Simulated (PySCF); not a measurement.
## Gd(NC)3 at several levels of theory

Computed with PySCF 2.14.0 (density fitting, no spin-orbit coupling) at the geometry relaxed with r2SCAN:

```xyz
7
Gd(NC)3 (singlet in the valence; each metal's 4f electrons, 7 of them, lie in its core potential, out of spins and levels)
Gd    0.0000    0.0000    0.0000
N     2.2317    0.0000    0.0000
C     3.4228    0.0000    0.0000
N    -1.1158    1.9327    0.0000
C    -1.7114    2.9643    0.0000
N    -1.1159   -1.9327    0.0000
C    -1.7114   -2.9642    0.0000
```

```json
{"level": "r2SCAN", "basis": "Gd lcecp-1-SVP with ECP53, N def2-SVP, C def2-SVP", "state": "singlet", "HOMO (eV)": "-7.55", "gap (eV)": "3.69", "charge on Gd1 (e)": "1.40", "population of f-type functions on Gd1 (polarisation alone where 4f lies in the core)": "0.05", "dipole about the centre of mass (D)": "0.00", "largest force component (eV/Å)": "0.01"}
{"level": "BP86", "basis": "the same", "state": "singlet", "HOMO (eV)": "-7.27", "gap (eV)": "3.05", "charge on Gd1 (e)": "1.23", "population of f-type functions on Gd1 (polarisation alone where 4f lies in the core)": "0.05", "dipole about the centre of mass (D)": "0.00", "largest force component (eV/Å)": "0.96"}
{"level": "wB97X", "basis": "the same", "state": "singlet", "HOMO (eV)": "-11.35", "gap (eV)": "9.93", "charge on Gd1 (e)": "1.42", "population of f-type functions on Gd1 (polarisation alone where 4f lies in the core)": "0.06", "dipole about the centre of mass (D)": "0.00", "largest force component (eV/Å)": "0.70"}
{"level": "M06-L", "basis": "the same", "state": "singlet", "HOMO (eV)": "-7.40", "gap (eV)": "3.91", "charge on Gd1 (e)": "1.55", "population of f-type functions on Gd1 (polarisation alone where 4f lies in the core)": "0.05", "dipole about the centre of mass (D)": "0.00", "largest force component (eV/Å)": "0.16"}
{"level": "r2SCAN", "basis": "Gd lcecp-1-TZVP with ECP53, N def2-TZVP, C def2-TZVP", "state": "singlet", "HOMO (eV)": "-7.69", "gap (eV)": "3.85", "charge on Gd1 (e)": "1.84", "population of f-type functions on Gd1 (polarisation alone where 4f lies in the core)": "0.05", "dipole about the centre of mass (D)": "0.00", "largest force component (eV/Å)": "0.94"}
```

In the lcecp rows the 4f levels are missing from HOMO and gap, and the state counts the valence alone.

Charges are Mulliken's, which hang on the basis. The relaxation used the grid (50, 194), these runs (75, 302) or, all-electron (x2c bases, spin-free X2C Hamiltonian), (99, 590).

Q: What does HF with Gd lcecp-1-SVP with ECP53, N def2-SVP, C def2-SVP give here?

A: state singlet, HOMO (eV) -12.76, gap (eV) 12.02, charge on Gd1 (e) 1.78, population of f-type functions on Gd1 (polarisation alone where 4f lies in the core) 0.06, dipole about the centre of mass (D) 0.00, largest force component (eV/Å) 3.11. Time: 2 s on 2 threads of AMD EPYC 9R45 96-Core Processor (Zen 5), with other jobs on the host, from an already converged density.

In the first row's basis the gap widens with exact exchange: 3.0 to 3.9 eV for BP86, r2SCAN, M06-L (none); 9.9 to 12.0 eV for wB97X, Hartree–Fock (rising or full at long range).

No frequency check is given that shows the relaxed geometry to be a minimum. An lcecp potential fixes the number of 4f electrons, so in runs with it no electron can move into or out of that shell.
